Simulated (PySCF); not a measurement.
Screening by computed properties: pick the candidate that meets the target.

Species are written as SMILES; each is one conformer at its optimised geometry, gas phase, non-relativistic unless stated. Electronic properties by PySCF.

The conformers computed, where there is a choice (atom-mapped SMILES and torsion angles):
- `[CH3:1][O:2][CH2:3][CH:4]([SiH3:5])[SiH3:6]`: C1–O2–C3–C4 172°, O2–C3–C4–Si5 -36°
- `[CH2:1]=[CH:2][Si@H:3]([Cl:4])[SiH2:5][O:6][SiH3:7]`: C1–C2–Si3–Cl4 5°, C2–Si3–Si5–O6 -57°
- `[CH3:1][CH2:2][SiH2:3][CH2:4][SiH2:5][OH:6]`: C1–C2–Si3–C4 -58°, C2–Si3–C4–Si5 -59°, Si3–C4–Si5–O6 53°, H–O6–Si5–C4 47°

Task: Wanted: lowest triplet excitation (Tamm–Dancoff) below 6 eV (TDA CAM-B3LYP/def2-SVPD) and HOMO energy below -9.1 eV (CAM-B3LYP/def2-SVPD), at GFN2-xTB geometries. Which candidate meets both?
A. `CC[SiH2]C[SiH2]O`
B. `O=CC#CC#C[SiH2]Cl`
C. `C=C[Si@H](Cl)[SiH2]O[SiH3]`
D. `COCC([SiH3])[SiH3]`

Result: B. Computed values:
```
                   species  lowest triplet excitation (Tamm–Dancoff)  HOMO energy
         O=CC#CC#C[SiH2]Cl                                   3.10 eV     -9.43 eV
C=C[Si@H](Cl)[SiH2]O[SiH3]                                   4.28 eV     -8.98 eV
          CC[SiH2]C[SiH2]O                                   6.92 eV     -9.54 eV
        COCC([SiH3])[SiH3]                                   7.13 eV     -9.23 eV
```

Task: Wanted: electronic spatial extent ⟨r²⟩ about the centre of nuclear charge below 2000 bohr² (CAM-B3LYP/def2-SVPD) and static isotropic polarisability below 94 au (CAM-B3LYP/def2-SVPD), at GFN2-xTB geometries. Which candidate meets both?
A. `COCC([SiH3])[SiH3]`
B. `CC[SiH2]C[SiH2]O`
C. `C=C[Si@H](Cl)[SiH2]O[SiH3]`
D. `O=CC#CC#C[SiH2]Cl`

Result: B. Computed values:
```csv
species,electronic spatial extent ⟨r²⟩ about the centre of nuclear charge,static isotropic polarisability
CC[SiH2]C[SiH2]O,1156 bohr²,91.8 au
COCC([SiH3])[SiH3],1221 bohr²,96.2 au
C=C[Si@H](Cl)[SiH2]O[SiH3],2272 bohr²,118.9 au
O=CC#CC#C[SiH2]Cl,2974 bohr²,115.8 au
```

Timing: 4 timed runs behind this (TDDFT CAM-B3LYP/def2-SVPD; inputs of 11 to 18 atoms) took 43 s to 1.9 min of wall time each, on one thread of Arm Neoverse N1 or Arm Neoverse V1. The hosts were shared with other jobs.
